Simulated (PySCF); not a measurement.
Members of one series of related molecules.

All values: PBE0/def2-SVPD (PySCF) at GFN2-xTB geometries, gas phase, one conformer each. Core orbitals are frozen in the response; Δα² is half the sum of the squared differences of the principal polarisabilities.

Problem. Rank by polarisability anisotropy Δα, highest first.
A. `[O:1]=[C:2]1[O:3][SiH2:4][CH:5]=[C:6]1[SiH2:7][F:8]` with C5–C6–Si7–F8 0°
B. `[O:1]=[C:2]1[O:3][CH2:4][CH:5]=[C:6]1[SiH2:7][F:8]` with C5–C6–Si7–F8 0°
C. `[O:1]=[C:2]1[O:3][CH2:4][CH:5]=[C:6]1[CH2:7][SiH2:8][F:9]` with C5–C6–C7–Si8 -107°, C6–C7–Si8–F9 61°
D. `[O:1]=[C:2]1[O:3][CH2:4][CH:5]=[C:6]1[O:7][SiH2:8][F:9]` with C5–C6–O7–Si8 180°, C6–O7–Si8–F9 180°
E. `[O:1]=[C:2]1[CH:3]=[C:4]([SiH2:5][F:6])[C:7](=[O:8])[O:9]1` with C3–C4–Si5–F6 0°
F. `[O:1]=[C:2]1[CH2:3][C:4]([SiH2:5][F:6])=[CH:7][CH2:8][O:9]1` with C3–C4–Si5–F6 -50°, O1–C2–C3–C4 135°, C2–C3–C4–Si5 -134°, C4–C7–C8–O9 -42°, C7–C8–O9–C2 42°

Solution. E (7.22 Å³), D (6.87 Å³), A (6.59 Å³), C (5.80 Å³), B (5.28 Å³), F (4.45 Å³).

Problem. Rank by HOMO energy, highest first.
A. `O=C1OCC=C1[SiH](F)F`
B. `O=C1OCC=C1CF`
C. `O=C1C=C([SiH2]F)C(=O)O1`
D. `O=C1OCCC=C1[SiH2]F`
E. `O=C1OCC=C1C[SiH2]F`
F. `O=C1OCOC=C1[SiH2]F`

Solution. E (-7.83 eV), F (-8.06 eV), D (-8.21 eV), B (-8.33 eV), A (-8.49 eV), C (-8.93 eV).

Problem. Rank by HOMO–LUMO gap, highest first.
A. `O=C1CC([SiH2]F)=CCO1`
B. `O=C1C=C([SiH2]F)C(=O)O1`
C. `O=C1OCC=C1CF`
D. `O=C1O[SiH2]C=C1[SiH2]F`
E. `O=C1OCC=C1[SiH3]`

Solution. C (6.85 eV), E (6.54 eV), A (6.40 eV), D (6.17 eV), B (5.36 eV).

All values together:

```csv
SMILES,change,formula,μ (D),HOMO (eV),LUMO (eV),α (Å³),Δα (Å³),electrons,α per electron (Å³)
O=C1OCC=C1[SiH2]F,parent,C4H5FO2Si,3.69,-8.34,-1.81,11.06,5.28,68,0.163
O=C1OCC=C1O[SiH2]F,O inserted into a C-Si bond,C4H5FO3Si,4.34,-7.77,-1.58,11.65,6.87,76,0.153
O=C1C=C([SiH2]F)C(=O)O1,CH2 replaced by C=O,C4H3FO3Si,2.99,-8.93,-3.57,11.52,7.22,74,0.156
O=C1OCCC=C1[SiH2]F,CH2 inserted into a C-C bond,C5H7FO2Si,4.49,-8.21,-1.84,12.88,5.79,76,0.169
O=C1OCC=C1[SiH](F)F,H on Si replaced by F,C4H4F2O2Si,4.11,-8.49,-2.18,10.69,5.16,76,0.141
O=C1OCC=C1CF,Si replaced by C,C5H5FO2,3.58,-8.33,-1.48,9.43,4.87,60,0.157
O=C1OCOC=C1[SiH2]F,O inserted into a C-C bond,C4H5FO3Si,3.10,-8.06,-1.80,11.74,5.30,76,0.155
O=C1OCC=C1[SiH2]Cl,F replaced by Cl,C4H5ClO2Si,3.93,-8.30,-1.78,13.04,5.61,76,0.172
O=C1CC([SiH2]F)=CCO1,CH2 inserted into a C-C bond,C5H7FO2Si,4.43,-7.73,-1.33,12.81,4.45,76,0.169
O=C1O[SiH2]C=C1[SiH2]F,C replaced by Si,C3H5FO2Si2,3.54,-8.45,-2.29,12.93,6.59,76,0.170
O=C1OCC=C1C[SiH2]F,CH2 inserted into a C-Si bond,C5H7FO2Si,3.92,-7.83,-1.37,12.95,5.80,76,0.170
O=C1OCC=C1[SiH3],terminal F group replaced by H,C4H6O2Si,4.86,-8.14,-1.60,11.50,5.46,60,0.192
```

Conformers: `[O:1]=[C:2]1[O:3][CH2:4][CH:5]=[C:6]1[SiH2:7][F:8]` with C5–C6–Si7–F8 0°; `[O:1]=[C:2]1[O:3][CH2:4][CH:5]=[C:6]1[O:7][SiH2:8][F:9]` with C5–C6–O7–Si8 180°, C6–O7–Si8–F9 180°; `[O:1]=[C:2]1[CH:3]=[C:4]([SiH2:5][F:6])[C:7](=[O:8])[O:9]1` with C3–C4–Si5–F6 0°; `[O:1]=[C:2]1[O:3][CH2:4][CH2:5][CH:6]=[C:7]1[SiH2:8][F:9]` with C6–C7–Si8–F9 -12°, O1–C2–O3–C4 -173°, C2–O3–C4–C5 -44°, O3–C4–C5–C6 52°, C4–C5–C6–C7 -27°; `[O:1]=[C:2]1[O:3][CH2:4][CH:5]=[C:6]1[SiH:7]([F:8])[F:9]` with C5–C6–Si7–F8 -75°; `[O:1]=[C:2]1[O:3][CH2:4][CH:5]=[C:6]1[CH2:7][F:8]` with C5–C6–C7–F8 0°; `[O:1]=[C:2]1[O:3][CH2:4][O:5][CH:6]=[C:7]1[SiH2:8][F:9]` with C6–C7–Si8–F9 12°, O1–C2–O3–C4 168°, C2–O3–C4–O5 47°, O3–C4–O5–C6 -46°, C4–O5–C6–C7 17°; `[O:1]=[C:2]1[O:3][CH2:4][CH:5]=[C:6]1[SiH2:7][Cl:8]` with C5–C6–Si7–Cl8 0°; `[O:1]=[C:2]1[CH2:3][C:4]([SiH2:5][F:6])=[CH:7][CH2:8][O:9]1` with C3–C4–Si5–F6 -50°, O1–C2–C3–C4 135°, C2–C3–C4–Si5 -134°, C4–C7–C8–O9 -42°, C7–C8–O9–C2 42°; `[O:1]=[C:2]1[O:3][SiH2:4][CH:5]=[C:6]1[SiH2:7][F:8]` with C5–C6–Si7–F8 0°; `[O:1]=[C:2]1[O:3][CH2:4][CH:5]=[C:6]1[CH2:7][SiH2:8][F:9]` with C5–C6–C7–Si8 -107°, C6–C7–Si8–F9 61°.

Problem. Give the shifts from the parent, `O=C1OCC=C1[SiH2]F`.

Solution. 
| SMILES | change in μ (D) | change in HOMO (eV) | change in LUMO (eV) | change in mean α (Å³) |
| --- | --- | --- | --- | --- |
| O=C1OCC=C1O[SiH2]F | +0.65 | +0.57 | +0.23 | +0.59 |
| O=C1C=C([SiH2]F)C(=O)O1 | -0.70 | -0.59 | -1.76 | +0.46 |
| O=C1OCCC=C1[SiH2]F | +0.80 | +0.13 | -0.03 | +1.82 |
| O=C1OCC=C1[SiH](F)F | +0.42 | -0.15 | -0.37 | -0.37 |
| O=C1OCC=C1CF | -0.11 | +0.01 | +0.33 | -1.63 |
| O=C1OCOC=C1[SiH2]F | -0.59 | +0.28 | +0.01 | +0.68 |
| O=C1OCC=C1[SiH2]Cl | +0.24 | +0.04 | +0.03 | +1.98 |
| O=C1CC([SiH2]F)=CCO1 | +0.74 | +0.61 | +0.48 | +1.75 |
| O=C1O[SiH2]C=C1[SiH2]F | -0.15 | -0.11 | -0.48 | +1.87 |
| O=C1OCC=C1C[SiH2]F | +0.23 | +0.51 | +0.44 | +1.89 |
| O=C1OCC=C1[SiH3] | +1.17 | +0.20 | +0.21 | +0.44 |

Problem. How closely does the mean polarisability follow the number of electrons in this set?

Solution. The correlation coefficient is 0.66; α per electron runs from 0.141 to 0.192 Å³.

Timing: 12 timed runs behind this (TDDFT PBE0/def2-SVPD; inputs of 12 to 16 atoms) took 32 s to 2.1 min of wall time each (median 46 s), on one thread of various Arm Neoverse and Intel Xeon processors. The hosts were shared with other jobs.
